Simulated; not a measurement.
```yaml
crystal:
  periodic: [false, false, false]
  atoms:
    - {symbol: C, position_ang: [-0.963326, 1.270950, -0.827103]}
    - {symbol: C, position_ang: [-0.439741, 0.275383, 0.196589]}
    - {symbol: C, position_ang: [0.766734, -0.496804, -0.304239]}
    - {symbol: As, position_ang: [1.534496, -1.824733, 0.939682]}
    - {symbol: H, position_ang: [-1.266149, 0.766152, -1.748673]}
    - {symbol: H, position_ang: [-1.830273, 1.815518, -0.445333]}
    - {symbol: H, position_ang: [-0.197307, 2.005819, -1.089792]}
    - {symbol: H, position_ang: [-1.233256, -0.429034, 0.467038]}
    - {symbol: H, position_ang: [-0.175138, 0.799672, 1.120785]}
    - {symbol: H, position_ang: [1.585201, 0.183005, -0.561235]}
    - {symbol: H, position_ang: [0.525092, -1.046914, -1.219165]}
    - {symbol: H, position_ang: [0.196962, -2.446804, 1.328256]}
    - {symbol: H, position_ang: [1.517204, -0.906910, 2.157990]}
basis:
  gaussian: {orbitals: def2-SVP}
total_charge: -1
magnetization: {spin_polarized: true, initial_magnetization: 1}
hamiltonian: {xc: {name: PBE}}
correlation: {method: rpa, electrons: outside_noble_gas}
```

```sh
$ dft run in.yaml --threads 4 --pin off --events-out ev --progress --plain --max-ram 10444MiB
```

Output, abridged:

```
Functional definition: PBE
1220 factors; integrals over basis functions are off by at most 1.3e-3 eV
mean field evaluation 1: about -64067.4108 eV, gradient 3.3e1 eV
mean field evaluation 2: about -64067.4050 eV, gradient 3.3e1 eV
mean field evaluation 4: about -64072.4856 eV, gradient 8.6e0 eV
mean field evaluation 8: about -64072.9681 eV, gradient 1.7e-1 eV
mean field evaluation 16: about -64072.9679 eV, gradient 3.2e-4 eV
mean field -64072.96792683 eV, -2354.6381410936 hartree, gradient 7.6e-6 eV, S^2 0.750883; 6 other end points of the search recorded, 0 dependent functions left out
17 core orbitals not correlated: weight in the atoms' cores, before any rotation towards them, 0.999 or more for the frozen orbitals, at most 0.000 for the correlated occupied ones
reference -64014.65708199 eV, -2352.4952570702 hartree; 14, 13 occupied and 88, 89 virtual orbitals, 1220 factors
Total energy: -64041.89741060 eV, -2353.4963206823 hartree
```

It took 1.9 s on 4 threads of an AMD EPYC 9R45 on a shared host, with 0.5 GiB of host memory at the peak.
